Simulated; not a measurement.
## Molecular dynamics of C₂H₇AlS

Input:

```yaml
crystal:
  periodic: [false, false, false]
  atoms:
    - { symbol: C, position_ang: [-0.528607, 1.574445, 0.085406] }
    - { symbol: S, position_ang: [1.006138, 0.618657, -0.03685] }
    - { symbol: C, position_ang: [0.369699, -0.877955, -0.963634] }
    - { symbol: Al, position_ang: [0.396681, -1.479079, 0.826365] }
    - { symbol: H, position_ang: [-0.348396, 2.445944, 0.71734] }
    - { symbol: H, position_ang: [-1.3368, 0.986451, 0.526928] }
    - { symbol: H, position_ang: [-0.84699, 1.921669, -0.900154] }
    - { symbol: H, position_ang: [1.12952, -1.168557, -1.686983] }
    - { symbol: H, position_ang: [-0.543671, -0.606909, -1.489005] }
    - { symbol: H, position_ang: [1.607663, -2.179679, 1.316384] }
    - { symbol: H, position_ang: [-0.839739, -1.292087, 1.624802] }
magnetization:
  spin_polarized: true
basis:
  gaussian: { orbitals: STO-3G }
hamiltonian:
  xc: { name: BHLYP }
  dispersion: d4
md:
  timestep: 0.5
  n_steps: 288
  ensemble: nvt_nose_hoover
  temperature: 400.0
  initial_velocities: maxwell_boltzmann
  seed: 436446
  nose_hoover: { tau: 50.0, chain_length: 3 }
  temperature_schedule:
    - { n_steps: 72, end_temperature: 400.0 }
    - { n_steps: 216, end_temperature: 1200.0 }
```

Run as:

```bash
$ dft run input.yaml --threads 1 --pin off --max-ram 2048MiB --backend cpu --events-out ev --progress --plain --runs-dir out
```

It starts from a relaxed structure.

Output, in part (step lines, the closing report, with atoms numbered from 0):

```
md step     0: t =     0.00 fs  T =   400.0 K (target 400.0 K)  F+E_penalty+E_count = -19394.92262358 eV  E_kin = 0.465336 eV  conserved = -19394.45728758 eV  (23 SCF iters)
[... lines left out ...]
Total energy: -19394.16612281 eV, -712.7224591753 hartree
Atom 0 at    -0.473835     1.669613    -0.138903 Å, force     1.866096     2.041601     0.750209 eV/Å
Atom 1 at     0.980549     0.624675     0.095748 Å, force    -1.742037    -1.670691    -1.299316 eV/Å
Atom 2 at     0.149463    -0.862772    -0.955242 Å, force     4.003582     0.246405     3.783936 eV/Å
Atom 3 at     0.488054    -1.542549     0.798533 Å, force    -0.556693    -0.720757     0.119441 eV/Å
Atom 4 at    -0.316562     2.516629     0.555764 Å, force    -0.720906    -0.315028    -0.351275 eV/Å
Atom 5 at    -1.425792     1.211389     0.019983 Å, force    -0.774746    -0.581869     0.330952 eV/Å
Atom 6 at    -0.420155     2.084826    -1.147805 Å, force    -0.291597    -0.103363    -0.032387 eV/Å
Atom 7 at     0.956153    -1.004997    -1.629677 Å, force     0.027490    -0.550225    -1.715804 eV/Å
Atom 8 at    -0.774041    -0.554898    -1.315831 Å, force    -1.777069     0.847270    -1.207786 eV/Å
Atom 9 at     1.857579    -2.147349     1.046238 Å, force    -0.688175     0.401538    -0.122595 eV/Å
Atom 10 at    -0.715902    -1.806139     1.681082 Å, force     0.654056     0.405120    -0.255376 eV/Å
Dipole moment:    -0.143155     0.347035    -0.098940 e Å
```

The steps, from the saved trajectory:

| time (fs) | T (K) | potential energy less start (eV) | conserved less start (meV/atom) |
| --- | --- | --- | --- |
| 0.0 | 400 | 0.000 | 0.00 |
| 4.5 | 225 | 0.205 | 0.10 |
| 9.0 | 232 | 0.198 | 0.05 |
| 13.5 | 234 | 0.200 | 0.08 |
| 18.0 | 261 | 0.175 | 0.06 |
| 22.5 | 196 | 0.260 | 0.12 |
| 27.0 | 231 | 0.227 | 0.07 |
| 31.5 | 172 | 0.308 | 0.12 |
| 36.0 | 190 | 0.298 | 0.15 |
| 40.5 | 291 | 0.201 | 0.12 |
| 45.0 | 193 | 0.336 | 0.19 |
| 49.5 | 227 | 0.315 | 0.17 |
| 54.0 | 258 | 0.303 | 0.25 |
| 58.5 | 356 | 0.218 | 0.18 |
| 63.0 | 220 | 0.400 | 0.30 |
| 67.5 | 312 | 0.314 | 0.24 |
| 72.0 | 206 | 0.458 | 0.35 |
| 76.5 | 275 | 0.394 | 0.35 |
| 81.0 | 224 | 0.473 | 0.41 |
| 85.5 | 220 | 0.494 | 0.46 |
| 90.0 | 277 | 0.447 | 0.41 |
| 94.5 | 346 | 0.390 | 0.44 |
| 99.0 | 313 | 0.454 | 0.42 |
| 103.5 | 310 | 0.478 | 0.36 |
| 108.0 | 465 | 0.328 | 0.35 |
| 112.5 | 425 | 0.407 | 0.27 |
| 117.0 | 487 | 0.369 | 0.27 |
| 121.5 | 413 | 0.488 | 0.24 |
| 126.0 | 374 | 0.568 | 0.34 |
| 130.5 | 369 | 0.604 | 0.30 |
| 135.0 | 533 | 0.451 | 0.22 |
| 139.5 | 372 | 0.680 | 0.36 |
| 144.0 | 331 | 0.757 | 0.28 |

The run went to its last step. The conserved energy stayed within 0.51 meV per atom of its start (net change 0.28 meV per atom), so the integration is sound. The schedule's set-point averaged 933 K over the second half and the system 371 K, so it lags behind the ramp. A run of 0.14 ps of so small a system gives no equilibrium averages. Limits of this set-up: minimal basis.

The same pairs are bonded in the first frame and the last. Pairs count as bonded within 1.25 times the sum of covalent radii (0.12 Å more for H–H).

Last frame:

```xyz
11
Properties=species:S:1:pos:R:3
C -0.474 1.670 -0.139
S 0.981 0.625 0.096
C 0.149 -0.863 -0.955
Al 0.488 -1.542 0.798
H -0.317 2.517 0.556
H -1.426 1.211 0.020
H -0.420 2.085 -1.148
H 0.956 -1.005 -1.630
H -0.774 -0.555 -1.316
H 1.858 -2.147 1.046
H -0.716 -1.806 1.681
```

The run took 14 min on 1 thread of Arm Neoverse V1, on a shared host, peak memory 0.13 GiB.
